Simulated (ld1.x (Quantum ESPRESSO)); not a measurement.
**Transferability test, TM potential for Tl (Z = 81)**

ld1.x (Quantum ESPRESSO) 7.5 input, shortened:

```
&input
   title='Tl', zed=81., rel=1, dft='PBE', iswitch=3,
   config='[Xe] 4f14 5d10 6s2 6p1'
 /
 &inputp
   pseudotype=2, tm=.true., lloc=-1, rcloc=1.70,
   nlcc=.true., new_core_ps=.true., rcore=1.20
 /
2
6S  1  0   2.00   0.00  2.25  2.25  0.0
6P  2  1   1.00   0.00  2.45  2.45  0.0
 &test
   configts(1)='6s2 6p1'
 /
```

Energies are relative to the spin-unpolarised reference configuration 6s2 6p1; without spin polarisation the order of configurations can differ from experiment. Not all tests gave a result: 4 of 7 tests not solved or not reliable. Left out of the table: 6s2 6p0.5 (solver errors, printed error -787 meV); 6s0 6p3 (solver errors, printed error -30.6 eV); 6s1 6p1 (solver errors, printed error -3.8 eV); 6s1 6p2 (solver errors, printed error -29.6 eV).

| valence configuration | charge | ΔE all-electron (eV) | error AE − PS (meV) |
| --- | --- | --- | --- |
| 6s2 6p0 | +1 | 5.167 | -30 |
| 6s1 6p0 | +2 | 25.947 | -396 |
| 6s2 6p1.3 | -0.3 | -0.494 | -1.6 |

Levels in the configuration 6s2 6p0:

```tsv
level	all-electron (eV)	pseudo (eV)
6s	-16.309	-16.439
```

Note: ghost states, extra bound levels that the all-electron valence spectrum of the same l lacks: s at -72.7 eV, d at -6.7 eV, p at -4.2 eV. A true bound ghost makes a file unfit for plane-wave use.

Run time: the calculation behind this took 1.4 s on one thread (processor not recorded).
